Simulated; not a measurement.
H6OSSi2, SMILES `O[SiH]([SiH3])S`. The species carries charge 0 and has multiplicity 1.

```xyz
10

O    -1.799   -0.691   -0.021
Si   -0.173   -0.559   -0.247
Si    0.340    1.707   -0.015
S     0.961   -1.655    1.211
H    -2.158   -1.569    0.125
H     0.233   -1.121   -1.565
H     1.743    1.931   -0.452
H     0.207    2.102    1.413
H    -0.568    2.546   -0.841
H     1.214   -2.690    0.393
```

(1) List the harmonic frequencies (cm⁻¹, unscaled) at PBE0-D4/def2-TZVP. (Estimate.)

(2) Is this a minimum?

(3) Give the ideal-gas thermochemistry at 298.15 K and 1 bar (rigid rotor, harmonic oscillator; point group C1, symmetry number 1).

(4) And at 400, 500, 600, 800 and 1000 K?

Answers

(1) The calculation gave: 86, 110, 149, 178, 189, 284, 403, 492, 508, 532, 703, 761, 819, 835, 868, 924, 935, 939, 2193, 2218, 2231, 2231, 2718, 3902.

(2) Yes, all 24 modes are real.

(3) Zero-point energy 150.8 kJ/mol; H(298) − E = 174.5 kJ/mol; entropy 366.9 J/(mol·K), of which translation 167.5, rotation 115.3, vibration 84.1; G(298) − E = 65.1 kJ/mol. Modes under 100 cm⁻¹ are hindered rotations or soft bends, so the harmonic entropy is rough.

(4) 
```
T (K)  H − E (kJ/mol)  S (J/mol/K)  G − E (kJ/mol)
  400           187.9        405.4            25.7
  500           202.6        438.4           -16.5
  600           218.6        467.5           -61.9
  800           253.3        517.3          -160.5
 1000           290.7        559.0          -268.2
```

Wall times of runs on this molecule (10 atoms): PBE0-D4/def2-TZVP relaxation, 39 s; PBE0-D4/def2-TZVP vibrational analysis, 2.3 min. They ran on 2 threads of AMD EPYC 9B14. The hosts were shared, so the times are rough. The program was a development build.
